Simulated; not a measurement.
The numbers below are computed, except where a source is named.
Lr12+, configuration [Rn] 5f4 6f1 (not the ground configuration).

Level of theory: Dirac Kohn-Sham, PBE, spin-unpolarised, spherical densities, point nucleus; open shells fill j = l - 1/2 first (a radial shooting solver on a logarithmic mesh with Libxc functionals).

Energy parts (eV):
| part | energy |
|---|---|
| total | -1026888.99 |
| kinetic | 1366511.43 |
| electron-nucleus | -2730038.84 |
| Hartree | 352533.07 |
| exchange-correlation | -15894.65 |

Orbitals (lengths in bohr, moments of r in powers of bohr; r(max) is where P^2 peaks):
\begin{tabular}{lrrrr}
orbital & occ. & eigenvalue (eV) & r(max) & <r> \\ \hline
1s1/2 & 2 & -154101.5 & 0.006450 & 0.01138 \\
2s1/2 & 2 & -30311.05 & 0.04032 & 0.04689 \\
2p1/2 & 2 & -29310.48 & 0.02769 & 0.03731 \\
2p3/2 & 4 & -22465.58 & 0.03821 & 0.04919 \\
3s1/2 & 2 & -8108.437 & 0.1149 & 0.1231 \\
3p1/2 & 2 & -7659.474 & 0.1056 & 0.1149 \\
3p3/2 & 4 & -6035.721 & 0.1262 & 0.1361 \\
3d3/2 & 4 & -5369.208 & 0.09610 & 0.1165 \\
3d5/2 & 6 & -5065.939 & 0.1013 & 0.1225 \\
4s1/2 & 2 & -2383.778 & 0.2544 & 0.2649 \\
4p1/2 & 2 & -2176.260 & 0.2496 & 0.2617 \\
4p3/2 & 4 & -1728.545 & 0.2881 & 0.3015 \\
4d3/2 & 4 & -1413.244 & 0.2743 & 0.2943 \\
4d5/2 & 6 & -1335.405 & 0.2847 & 0.3054 \\
4f5/2 & 6 & -920.7531 & 0.2360 & 0.2864 \\
4f7/2 & 8 & -898.6791 & 0.2404 & 0.2917 \\
5s1/2 & 2 & -748.9527 & 0.5129 & 0.5303 \\
5p1/2 & 2 & -661.4730 & 0.5219 & 0.5436 \\
5p3/2 & 4 & -538.5316 & 0.5947 & 0.6199 \\
5d3/2 & 4 & -411.5041 & 0.6211 & 0.6607 \\
5d5/2 & 6 & -392.5055 & 0.6422 & 0.6834 \\
6s1/2 & 2 & -281.2824 & 1.000 & 1.033 \\
6p1/2 & 2 & -248.4083 & 1.050 & 1.090 \\
5f5/2 & 4 & -243.4511 & 0.7043 & 0.7889 \\
5f7/2 & 0 & -239.4475 & 0.7153 & 0.8010 \\
6p3/2 & 4 & -215.5444 & 1.188 & 1.229 \\
6d3/2 & 0 & -170.1767 & 1.327 & 1.385 \\
6d5/2 & 0 & -165.4287 & 1.367 & 1.423 \\
7s1/2 & 0 & -142.6342 & 1.846 & 1.845 \\
6f5/2 & 1 & -116.5884 & 1.696 & 1.767 \\
6f7/2 & 0 & -115.6142 & 1.715 & 1.785 \\
\end{tabular}

The highest occupied level is 6f5/2 at -116.59 eV. The configuration is held as typed, so some empty levels lie below it. The density falls to 0.001 e/bohr^3 at r = 2.89 bohr.

Time and hardware: the calculation behind this took 0.23 s of wall time on one thread (processor not recorded).
